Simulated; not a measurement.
Consider the ligand exchange at a B–C bond: `B[CH2][SnH2][F]` + `CC=N` → `BN=CC` + `[CH3][SnH2][F]`.

Gas-phase electronic energies from the program, PBE0-D4/def2-TZVP geometries. CCSD(T)/CBS is the MP2 limit (def2-TZVPP, def2-QZVPP) plus CCSD(T) − MP2 in def2-TZVPP, frozen cores. DFT in def2-TZVPP. B3LYP here is the variant with VWN-RPA as its local correlation; programs differ in this. def2 core potentials past Kr. For Sn outer-core shells are correlated without core-valence functions, which leaves a few kJ/mol of doubt a bond. One conformer a species, not always the lowest.

| level | ΔE (kJ/mol) | difference from CCSD(T)/CBS |
| --- | --- | --- |
| PBE-D4 | -106.1 | -17.6 |
| r2SCAN-D4 | -103.0 | -14.5 |
| PBE0-D4 | -99.2 | -10.7 |
| B3LYP-D4 | -105.5 | -17.0 |
| B2PLYP | -100.7 | -12.2 |
| PBE | -107.8 | -19.3 |
| PBE0 | -100.6 | -12.1 |
| B3LYP | -108.3 | -19.8 |
| HF/def2-TZVPP | -89.5 | -1.0 |
| MP2/def2-TZVPP | -89.4 | -0.9 |
| SCS-MP2/def2-TZVPP | -89.2 | -0.7 |
| CCSD(T)/def2-TZVPP | -88.9 | -0.4 |
| HF/def2-QZVPP | -89.3 | -0.8 |
| SCS-MP2/def2-QZVPP | -88.9 | -0.4 |
| HF/CBS(def2) | -89.3 | -0.8 |
| MP2/CBS(def2) | -88.9 | -0.4 |
| CCSD(T)/CBS | -88.5 | 0 |

Largest T1 diagnostic among the species: 0.015.

From PBE to PBE0 (25 % exact exchange), in def2-TZVPP and without D4, ΔE moves by +7.2 kJ/mol.

CCSD(T)/CBS has its own doubt, a few kJ/mol and more with outer-core shells, so smaller differences from it don't rank the levels.

Wall times of runs on species here (8 to 10 atoms): PBE-D4/def2-TZVPP single point (4 runs), 1.1 to 2.4 s each on 2 to 4 threads; PBE0-D4/def2-TZVP vibrational analysis (3 runs), 29 s to 1.7 min each on 2 threads. They ran on Arm Neoverse V2 or Intel Xeon 6975P-C (where recorded). Some hosts were shared, so the times are rough. The program was a development build.
